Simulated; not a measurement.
Problem. The table gives one normalised radial function P(r) = r R(r) of Rf13+ in [Rn] 5f5 (r in bohr). All-electron calculation, scalar-relativistic Kohn-Sham, BLYP, spin-polarised, spherical densities, finite nucleus; open shells are filled with parallel spins first (spin-orbit coupling, left out, can overturn this in heavy ions); Fermi nuclear charge, rms radius 5.95 fm (estimated from 0.836 A^(1/3) + 0.57 fm). Program: a radial shooting solver on a logarithmic mesh with Libxc functionals.

r          P
0.0008493   0.0039
0.001124    0.0060
0.001499    0.0094
0.001983    0.0144
0.002624    0.0221
0.0035      0.0338
0.00463     0.0506
0.006176    0.0753
0.008171    0.1081
0.01081     0.1497
0.01442     0.1977
0.01908     0.2388
0.02545     0.2530
0.03367     0.2086
0.04455     0.0810
0.05942    -0.1251
0.07862    -0.3083
0.1049     -0.3121
0.1387     -0.0349
0.1836      0.3571
0.2448      0.4379
0.324      -0.0320
0.4321     -0.6124
0.5717     -0.4977
0.7564      0.3411
1.009       1.0786
1.335       1.0252
1.78        0.4910
2.356       0.1220
3.117       0.0131

Which n and l does it have? It may be an empty orbital.

Solution. n = 6, l = 1: the number of nodes gives n - l - 1 = 4, the rise at small r (about r^(l+1), flatter next to the nucleus through relativity) gives l, and the extent must fit the shell. The curve is that of 6p down; the table hardly tells the two spins apart. 6p down: eigenvalue -240.42 eV, 4 radial nodes at r = 0.0503, 0.142, 0.320, 0.684 bohr, <r> = 1.17 bohr, 90 % of the charge inside 1.63 bohr.

Run time: the calculation behind this took 0.3 s of wall time on one thread (processor not recorded).
